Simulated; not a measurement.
Fl I, 114 electrons, occupied as [Rn] 5f14 6d10 7s2 7p1.75 6f0.25 (fractional occupations, a model configuration). Method: Dirac Kohn-Sham, LDA (Slater exchange, VWN5 correlation), spin-unpolarised, spherical densities, finite nucleus; open shells fill j = l - 1/2 first; Fermi nuclear charge, rms radius 6.1 fm (estimated from 0.836 A^(1/3) + 0.57 fm); computed with a radial shooting solver on a logarithmic mesh with Libxc functionals.

Radial electron density D(r) = 4 pi r^2 rho(r):

```
   r/bohr * D(r) (the largest magnitude, 235, reaches the edge; | marks zero)
 0.001187 |                      *
 0.001438 |                          *
 0.001757 |                              *
 0.002146 |                                   *
   0.0026 |                                       *
 0.003176 |                                           *
 0.003879 |                                               *
 0.004738 |                                                *
  0.00574 |                                                 *
 0.007011 |                                               *
 0.008564 |                                            *
  0.01038 |                                          *
  0.01267 |                                        *
  0.01548 |                                         *
  0.01891 |                                             *
  0.02291 |                                                  *
  0.02798 |                                                     *
  0.03418 |                                                    *
  0.04141 |                                                *
  0.05058 |                                            *
  0.06178 |                                              *
  0.07546 |                                                    *
  0.09143 |                                                      *
   0.1117 |                                               *
   0.1364 |                                       *
   0.1653 |                                       *
   0.2019 |                                           *
   0.2465 |                                     *
   0.3011 |                         *
   0.3649 |                  *
   0.4457 |                 *
   0.5443 |                *
   0.6595 |            *
   0.8056 |        *
   0.9839 |     *
    1.202 |   *
    1.456 |  *
    1.779 | *
    2.172 |*
    2.632 |*
    3.215 *
    3.927 *
    4.796 *
    5.811 *
    7.098 *
    8.669 *
    15.67 *
    19.14 *
    23.19 *
    28.33 *
     34.6 *
    41.92 *
     51.2 *
    62.54 *
```

D(r) has 6 maxima, at r = 0.00530, 0.0298, 0.0864, 0.205, 0.471, 38.4 bohr, and minima at 0.0131, 0.0522, 0.149, 0.402 bohr, inside which lie 2.29, 10.47, 30.23, 63.75 electrons.

Run time: the calculation behind this took 0.33 s of wall time on one thread (processor not recorded).
